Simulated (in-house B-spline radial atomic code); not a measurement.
Response and correlation along the 62-electron series, closed shell [Kr] 4d10 4f14 5s2; the second-order energy is extrapolated in partial waves. Computed with a B-spline radial code for spherical atoms: relativistic RPA and second-order many-body perturbation theory on Dirac-Hartree-Fock.

For ions that NIST doesn't list, the configuration is carried over from the isoelectronic series.

```json
{"ion": "Np31+", "Z": "93", "dipole polarisability (bohr³)": "0.1228", "quadrupole polarisability (bohr⁵)": "0.021527", "ratio of RPA to uncoupled dipole": "0.97587", "second order correlation energy (Eh)": "-4.5156", "C6 of two such ions (Eh bohr⁶)": "0.074891"}
{"ion": "Pu32+", "Z": "94", "dipole polarisability (bohr³)": "0.11326", "quadrupole polarisability (bohr⁵)": "0.018909", "ratio of RPA to uncoupled dipole": "0.97722", "second order correlation energy (Eh)": "-4.5223", "C6 of two such ions (Eh bohr⁶)": "0.066266"}
{"ion": "Am33+", "Z": "95", "dipole polarisability (bohr³)": "0.10458", "quadrupole polarisability (bohr⁵)": "0.016646", "ratio of RPA to uncoupled dipole": "0.9785", "second order correlation energy (Eh)": "-4.5292", "C6 of two such ions (Eh bohr⁶)": "0.058757"}
{"ion": "Cm34+", "Z": "96", "dipole polarisability (bohr³)": "?", "quadrupole polarisability (bohr⁵)": "?", "ratio of RPA to uncoupled dipole": "?", "second order correlation energy (Eh)": "?", "C6 of two such ions (Eh bohr⁶)": "?"}
{"ion": "Bk35+", "Z": "97", "dipole polarisability (bohr³)": "0.089481", "quadrupole polarisability (bohr⁵)": "0.012984", "ratio of RPA to uncoupled dipole": "0.98093", "second order correlation energy (Eh)": "-4.5439", "C6 of two such ions (Eh bohr⁶)": "0.046474"}
{"ion": "Cf36+", "Z": "98", "dipole polarisability (bohr³)": "0.082927", "quadrupole polarisability (bohr⁵)": "0.011502", "ratio of RPA to uncoupled dipole": "0.98214", "second order correlation energy (Eh)": "-4.552", "C6 of two such ions (Eh bohr⁶)": "0.041453"}
{"ion": "Es37+", "Z": "99", "dipole polarisability (bohr³)": "0.076934", "quadrupole polarisability (bohr⁵)": "0.010207", "ratio of RPA to uncoupled dipole": "0.98332", "second order correlation energy (Eh)": "-4.5603", "C6 of two such ions (Eh bohr⁶)": "0.037039"}
{"ion": "Fm38+", "Z": "100", "dipole polarisability (bohr³)": "?", "quadrupole polarisability (bohr⁵)": "?", "ratio of RPA to uncoupled dipole": "?", "second order correlation energy (Eh)": "?", "C6 of two such ions (Eh bohr⁶)": "?"}
{"ion": "Md39+", "Z": "101", "dipole polarisability (bohr³)": "0.06643", "quadrupole polarisability (bohr⁵)": "0.008079", "ratio of RPA to uncoupled dipole": "0.98568", "second order correlation energy (Eh)": "-4.5777", "C6 of two such ions (Eh bohr⁶)": "0.02972"}
{"ion": "No40+", "Z": "102", "dipole polarisability (bohr³)": "?", "quadrupole polarisability (bohr⁵)": "?", "ratio of RPA to uncoupled dipole": "?", "second order correlation energy (Eh)": "?", "C6 of two such ions (Eh bohr⁶)": "?"}
{"ion": "Lr41+", "Z": "103", "dipole polarisability (bohr³)": "0.057587", "quadrupole polarisability (bohr⁵)": "0.0064338", "ratio of RPA to uncoupled dipole": "0.98804", "second order correlation energy (Eh)": "-4.5965", "C6 of two such ions (Eh bohr⁶)": "0.023995"}
{"ion": "Rf42+", "Z": "104", "dipole polarisability (bohr³)": "0.053688", "quadrupole polarisability (bohr⁵)": "0.0057531", "ratio of RPA to uncoupled dipole": "0.98922", "second order correlation energy (Eh)": "-4.6065", "C6 of two such ions (Eh bohr⁶)": "0.021605"}
{"ion": "Db43+", "Z": "105", "dipole polarisability (bohr³)": "0.050097", "quadrupole polarisability (bohr⁵)": "0.005151", "ratio of RPA to uncoupled dipole": "0.99042", "second order correlation energy (Eh)": "-4.6168", "C6 of two such ions (Eh bohr⁶)": "0.019479"}
{"ion": "Sg44+", "Z": "106", "dipole polarisability (bohr³)": "0.046786", "quadrupole polarisability (bohr⁵)": "0.0046176", "ratio of RPA to uncoupled dipole": "0.99162", "second order correlation energy (Eh)": "-4.6275", "C6 of two such ions (Eh bohr⁶)": "0.017584"}
{"ion": "Bh45+", "Z": "107", "dipole polarisability (bohr³)": "0.043731", "quadrupole polarisability (bohr⁵)": "0.0041442", "ratio of RPA to uncoupled dipole": "0.99284", "second order correlation energy (Eh)": "-4.6386", "C6 of two such ions (Eh bohr⁶)": "0.015893"}
{"ion": "Hs46+", "Z": "108", "dipole polarisability (bohr³)": "0.040905", "quadrupole polarisability (bohr⁵)": "0.0037233", "ratio of RPA to uncoupled dipole": "0.99408", "second order correlation energy (Eh)": "-4.6502", "C6 of two such ions (Eh bohr⁶)": "0.014382"}
{"ion": "Mt47+", "Z": "109", "dipole polarisability (bohr³)": "0.038306", "quadrupole polarisability (bohr⁵)": "0.0033492", "ratio of RPA to uncoupled dipole": "0.99539", "second order correlation energy (Eh)": "-4.6622", "C6 of two such ions (Eh bohr⁶)": "0.01303"}
```

Question: Fill in the row of Cm34+.

Answer: dipole polarisability (bohr³): 0.09667; quadrupole polarisability (bohr⁵): 0.014686; ratio of RPA to uncoupled dipole: 0.97971; second order correlation energy (Eh): -4.5363; C6 of two such ions (Eh bohr⁶): 0.052202.

Question: Fill in the row of Fm38+.

Answer: dipole polarisability (bohr³): 0.071456; quadrupole polarisability (bohr⁵): 0.0090737; ratio of RPA to uncoupled dipole: 0.98451; second order correlation energy (Eh): -4.5688; C6 of two such ions (Eh bohr⁶): 0.033153.

Question: Fill in the row of No40+.

Answer: dipole polarisability (bohr³): 0.061817; quadrupole polarisability (bohr⁵): 0.0072042; ratio of RPA to uncoupled dipole: 0.98685; second order correlation energy (Eh): -4.587; C6 of two such ions (Eh bohr⁶): 0.026684.

Question: How fast does the dipole polarisability fall along the series?

Answer: From 0.1228 to 0.03831 bohr³; a fit of its logarithm against log Z from Z = 93 to 109 has slope -7.33.

Cost: 16 timed runs behind this needed 7.8 to 50 s of wall time each (median 14 s), on one thread (processor not recorded).
